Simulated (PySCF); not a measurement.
Unrelated species, one level of theory. Theory: TDDFT wB97X-D/def2-SVPD, vertical, gas phase, core orbitals frozen in the response (PySCF 2.14.0, density-fitted response routines). Geometries: GFN2-xTB; one conformer of each isolated species. Triplets are in the Tamm–Dancoff approximation.

Task: Rank by computed S1–T1 gap, lowest first.
A. `C=C(OC)[C@@H]1C[SiH2]1`
B. `C/C=N\[SiH](C)C`
C. `CO[C@@H]1C=CC[SiH2]1`
D. `S1[Si](C=C)(O)SC=C1`
E. `C=C1CO[SiH2][C@H]1C`

Result: B (0.51 eV), D (1.02 eV), A (1.49 eV), C (1.72 eV), E (2.32 eV).

```csv
SMILES,S1−T1 (eV),S1 (eV),T1 (eV),S1 mainly,T1 mainly,f(S1)
C/C=N\[SiH](C)C,0.51,4.28,3.77,H→L (96%),H→L (95%),0.001
C=C[Si]1(O)SC=CS1,1.02,4.72,3.71,H→L+1 (84%),H→L+3 (58%),0.001
C=C(OC)[C@@H]1C[SiH2]1,1.49,5.82,4.33,H→L (90%),H→L (52%),0.291
CO[C@@H]1C=CC[SiH2]1,1.72,6.30,4.58,H→L (87%),H-1→L (45%),0.021
C=C1CO[SiH2][C@H]1C,2.32,6.64,4.32,H→L (86%),H→L (67%),0.213
```

H and L stand for HOMO and LUMO. For `C=C[Si]1(O)SC=CS1` and `CO[C@@H]1C=CC[SiH2]1` the leading configurations of S1 and T1 differ. Singlets come from full response and triplets from the Tamm–Dancoff approximation.

Timing: 5 timed runs behind this (TDDFT wB97X-D/def2-SVPD; inputs of 14 to 17 atoms) needed 58 s to 1.8 min of wall time each (median 87 s), on one thread of various Arm Neoverse processors. The hosts were shared with other jobs.
